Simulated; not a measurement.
Results of a calculation; reference values are marked as such.
Task: Excited configurations of the dubnium ion Db2+: one electron is placed in a higher orbital outside [Rn] 5f14 6d2. The ground configuration is [Rn] 5f14 6d2 7s1. Code: a radial shooting solver on a logarithmic mesh with Libxc functionals. Model: Dirac Kohn-Sham, LDA (Slater exchange, Perdew-Wang correlation), spin-unpolarised, spherical densities, point nucleus; open shells fill j = l - 1/2 first. Excitation = E - E(ground); binding = E(ion) - E, where the ion is the core of charge +3; n* = 3/sqrt(2 binding) in atomic units, and the quantum defect is n - n*.

outer orbital  excitation (eV)  binding (eV)     n*  quantum defect  eigenvalue (eV)  <r> (bohr)
6f5/2                   16.514         8.237  3.856           2.144           -6.431       5.344
7p1/2                    5.889        18.862  2.548           4.452          -15.616       3.225
7f5/2                   19.301         5.450  4.740           2.260           -4.503       9.493

Estimate the row for 7d3/2.

Result: excitation (eV) 14.686; binding (eV) 10.065; n* 3.488; quantum defect 3.512; eigenvalue (eV) -8.322; <r> (bohr) 5.353. The Delta-SCF ionisation energy is 24.751 eV (NIST Atomic Spectra Database: 23 eV, theoretical). Self-interaction in the functional shifts the binding energies and quantum defects, so they are the method's values and not measured ones. Spin polarisation and multiplet splitting are left out, so open shells lie too high by an amount that depends on their filling.

Beside tabulated values, note that spin-unpolarised runs miss the spin-polarisation part of the exchange energy of open shells.

Timing: 6 timed runs behind this took 0.15 to 0.17 s of wall time each (median 0.17 s), on one thread (processor not recorded).
